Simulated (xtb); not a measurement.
C₆H₁₆N₂, charge +1, doublet, from a rough starting geometry (a state made from the parent by changing its charge; the spin is typed, not shown lowest); GFN2-xTB run with xtb.

xtb was given this input:
```
$ xtb mol.xyz --gfn 2 --chrg 1 --uhf 1 --opt vtight --json

# file mol.xyz
24

C      2.43351845    -1.07953970     1.00436476
N      1.34109718    -0.26486970     0.39115580
C      1.85912343     0.93346057    -0.16199478
C      0.52926164    -1.02099379    -0.49716655
C     -0.71127154    -0.22458602    -1.00355668
N     -1.30169694     0.60791563    -0.07825920
C     -1.74541282    -0.09189489     1.14573374
C     -2.39652725     1.39070893    -0.68228644
H      2.98690900    -0.55679044     1.70925542
H      1.98836697    -1.95678668     1.51509457
H      3.13871686    -1.45468563     0.19841234
H      1.04531938     1.60112844    -0.39675132
H      2.48056663     0.78227657    -1.10452327
H      2.56143455     1.46292195     0.62662364
H      0.18157372    -1.87076963     0.04799826
H      1.11027023    -1.42499322    -1.35179692
H     -0.36314454     0.35779107    -1.87005470
H     -1.40307473    -1.01306153    -1.43448027
H     -0.89770824    -0.46626176     1.67546039
H     -2.25477898     0.59429190     1.80565955
H     -2.47410899    -0.88641018     0.83843090
H     -3.27240513     0.78053481    -1.08821088
H     -1.98824577     1.96557411    -1.51972752
H     -2.77529493     2.10800900     0.09516484
```

Question: Predict the main parts of the log of this xtb run.

Answer: 
```
   ID    Z sym.   atoms
    1    6 C      1, 3-5, 7, 8
    2    7 N      2, 6
    3    1 H      9-24

           -------------------------------------------------
          |                Calculation Setup                |
           -------------------------------------------------

           -------------------------------------------------
          |                 G F N 2 - x T B                 |
           -------------------------------------------------

          ...................................................
          :                      SETUP                      :
          :.................................................:
          :  # basis functions                  48          :
          :  # atomic orbitals                  48          :
          :  # shells                           32          :
          :  # electrons                        49          :
          :  max. iterations                   250          :
          :  Hamiltonian                  GFN2-xTB          :
          :  restarted?                      false          :
          :  GBSA solvation                  false          :
          :  PC potential                    false          :
          :  electronic temp.          300.0000000     K    :
          :  accuracy                    1.0000000          :
          :  -> integral cutoff          0.2500000E+02      :
          :  -> integral neglect         0.1000000E-07      :
          :  -> SCF convergence          0.1000000E-05 Eh   :
          :  -> wf. convergence          0.1000000E-03 e    :
          :  Broyden damping             0.4000000          :
          :  net charge                          1          :
          :  unpaired electrons                  1          :
          ...................................................

 iter      E             dE          RMSdq      gap      omega  full diag
   1    -26.6309582 -0.266310E+02  0.258E+00    9.54       0.0  T
   2    -26.6449116 -0.139534E-01  0.219E+00    9.54       1.0  T
   3    -26.6381377  0.677391E-02  0.191E+00    9.37       1.0  T
   4    -26.6863936 -0.482559E-01  0.103E+00    9.92       1.0  T
   5    -26.6593572  0.270364E-01  0.119E+00    9.86       1.0  T
   6    -26.7077489 -0.483917E-01  0.281E-01    9.99       1.0  T
   7    -26.6900849  0.176640E-01  0.715E-01    9.94       1.0  T
   8    -26.6999501 -0.986523E-02  0.520E-01   10.00       1.0  T
[...]
 * total energy  :   -26.4125187 Eh     change       -0.2277171E-04 Eh
 * total energy  :   -26.4125329 Eh     change       -0.1412657E-04 Eh
 * total energy  :   -26.4125437 Eh     change       -0.1080565E-04 Eh
 * total energy  :   -26.4125551 Eh     change       -0.1139443E-04 Eh
 * total energy  :   -26.4125671 Eh     change       -0.1203172E-04 Eh
 * total energy  :   -26.4125789 Eh     change       -0.1178001E-04 Eh
 * total energy  :   -26.4125846 Eh     change       -0.5724943E-05 Eh
 * total energy  :   -26.4125867 Eh     change       -0.2113907E-05 Eh
 * total energy  :   -26.4125881 Eh     change       -0.1433735E-05 Eh
 * total energy  :   -26.4125887 Eh     change       -0.5506763E-06 Eh
 * total energy  :   -26.4125888 Eh     change       -0.1305398E-06 Eh
 * total energy  :   -26.4125889 Eh     change       -0.9490666E-07 Eh
   *** GEOMETRY OPTIMIZATION CONVERGED AFTER 24 ITERATIONS ***
         :: total energy             -26.412588916543 Eh    ::
[...]
                             6 N    0.169
     3   6 C    3.964 --     2 N    1.047    14 H    0.975    13 H    0.944
                            12 H    0.929
     4   6 C    3.974 --     2 N    1.040     5 C    0.970    15 H    0.962
                            16 H    0.930
     5   6 C    3.974 --     6 N    1.041     4 C    0.970    17 H    0.962
                            18 H    0.930
     6   7 N    3.469 --     7 C    1.048     5 C    1.041     8 C    1.026
                             2 N    0.169
     7   6 C    3.963 --     6 N    1.048    20 H    0.975    21 H    0.944
                            19 H    0.928
     8   6 C    3.959 --     6 N    1.026    23 H    0.972    24 H    0.969
                            22 H    0.940
     9   1 H    0.991 --     1 C    0.969
    10   1 H    0.993 --     1 C    0.972
    11   1 H    0.987 --     1 C    0.940
    12   1 H    0.990 --     3 C    0.929
    13   1 H    0.992 --     3 C    0.944
    14   1 H    0.992 --     3 C    0.975
    15   1 H    0.993 --     4 C    0.962
    16   1 H    0.991 --     4 C    0.930
    17   1 H    0.993 --     5 C    0.962
    18   1 H    0.990 --     5 C    0.930
    19   1 H    0.990 --     7 C    0.928
    20   1 H    0.992 --     7 C    0.975
    21   1 H    0.992 --     7 C    0.944
    22   1 H    0.987 --     8 C    0.940
    23   1 H    0.993 --     8 C    0.972
    24   1 H    0.992 --     8 C    0.969
 ---------------------------------------------------------------------------

Topologies differ in total number of bonds
Writing topology from bond orders to xtbtopo.mol

molecular dipole:
                 x           y           z       tot (Debye)
 q only:       -0.004      -0.020      -0.059
   full:       -0.016      -0.126      -0.183       0.566
molecular quadrupole (traceless):
                xx          xy          yy          xz          yz          zz
 q only:        6.664      -4.787      -2.702       2.937      -1.336      -3.962
  q+dip:        7.714      -3.747      -3.435       1.932      -0.717      -4.279
   full:        7.612      -4.272      -3.288       2.374      -1.001      -4.324

optimized geometry written to: xtbopt.xyz

           -------------------------------------------------
          | TOTAL ENERGY              -26.412588916543 Eh   |
          | GRADIENT NORM               0.000063806998 Eh/α |
          | HOMO-LUMO GAP               9.386753898106 eV   |
           -------------------------------------------------
```
